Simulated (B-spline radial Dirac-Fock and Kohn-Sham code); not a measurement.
## Pa³⁸⁺: scattering cross sections and density moments

System: protactinium as Pa³⁸⁺, configuration [Kr] 4d10 4f7.

Calculated with a radial atomic solver, using configuration-average Dirac-Fock orbitals.

| Item | Value |
| --- | --- |
| Sum of ⟨r⟩ | 11.33 bohr |
| Sum of ⟨r²⟩ | 3.587 bohr² |
| Sum of ⟨1/r⟩ | 717.66 per bohr |
| Langevin diamagnetic susceptibility | -2.84 × 10⁻⁶ cm³/mol |
| Lamb shielding (α²/3)Σ⟨1/r⟩ | 12740 ppm |

Coherent scattering is the Thomson cross section weighted by f₀², without anomalous dispersion; incoherent scattering is Klein-Nishina weighted by S. The Lamb formula is the non-relativistic shielding expression. Electron correlation is left out. A dash stands where the photon energy is too low for the impulse approximation behind that column.

```tsv
hν (keV)	coherent (b)	incoherent (b)	incoherent per electron (b)
1	1863	–	–
2	1845	–	–
5	1727	–	–
8.0478	1538	–	–
10	1400	–	–
20	800.5	8.043	0.152
200	26.22	18.69	0.353
500	4.930	14.61	0.276
```

Incoherent scattering overtakes coherent scattering between 200 and 500 keV.
